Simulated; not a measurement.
Values are calculated unless marked as measured or tabulated.
All-electron atom: neutral rutherfordium in [Rn] 5f14 6d2 7s2.

Level of theory: Dirac Kohn-Sham, PBEsol, spin-unpolarised, spherical densities, finite nucleus; open shells fill j = l - 1/2 first; Fermi nuclear charge, rms radius 5.95 fm (estimated from 0.836 A^(1/3) + 0.57 fm) (a radial shooting solver on a logarithmic mesh with Libxc functionals).

Energy parts (eV):
| part | energy |
|---|---|
| total | -1053193.12 |
| kinetic | 1396895.36 |
| electron-nucleus | -2818978.00 |
| Hartree | 385128.34 |
| exchange-correlation | -16238.82 |

Orbitals (lengths in bohr, moments of r in powers of bohr; <r^-3> diverges for s and p1/2):
orbital,occ.,eigenvalue (eV),<r>,<1/r>,<r^-3>
1s1/2,2,-157072.4,0.01125,155.7,-
2s1/2,2,-30815.30,0.04626,40.67,-
2p1/2,2,-29908.75,0.03663,40.86,-
2p3/2,4,-22720.86,0.04864,26.31,55690
3s1/2,2,-8070.834,0.1214,14.52,-
3p1/2,2,-7640.179,0.1130,14.48,-
3p3/2,4,-5932.099,0.1344,10.61,14600
3d3/2,4,-5255.439,0.1151,10.51,2631
3d5/2,6,-4938.029,0.1211,9.847,1864
4s1/2,2,-2197.699,0.2613,6.222,-
4p1/2,2,-1993.296,0.2576,6.125,-
4p3/2,4,-1521.445,0.2978,4.801,4119
4d3/2,4,-1200.174,0.2904,4.631,715.4
4d5/2,6,-1118.518,0.3016,4.395,490.4
4f5/2,6,-695.1434,0.2827,4.168,129.6
4f7/2,8,-671.9388,0.2880,4.079,119.0
5s1/2,2,-519.6632,0.5259,2.847,-
5p1/2,2,-432.6774,0.5389,2.738,-
5p3/2,4,-305.9439,0.6223,2.224,1098
5d3/2,4,-178.8779,0.6730,2.007,166.1
5d5/2,6,-160.3711,0.7007,1.909,111.2
6s1/2,2,-76.0094,1.145,1.190,-
6p1/2,2,-48.9362,1.262,1.066,-
6p3/2,4,-28.5624,1.544,0.8389,160.2
5f5/2,6,-18.2032,0.9307,1.426,17.51
5f7/2,8,-15.2212,0.9617,1.381,15.54
7s1/2,2,-5.6527,3.305,0.3810,-
6d3/2,2,-2.4402,2.700,0.4912,8.381
6d5/2,0,-1.5954,3.052,0.4377,4.655

The highest occupied level is 6d3/2 at -2.440 eV. For comparison, the ionisation energy in NIST's Atomic Spectra Database is 6.02 eV (theoretical). In exact Kohn-Sham theory the highest level is minus the ionisation energy, but local and semilocal functionals leave it too shallow, through self-interaction and a potential that decays too fast; potentials with the right tail come closer.

Beside tabulated values, note that spin-unpolarised runs miss the spin-polarisation part of the exchange energy of open shells.

Run time: the run behind this needed 0.33 s of wall time on one thread (processor not recorded).
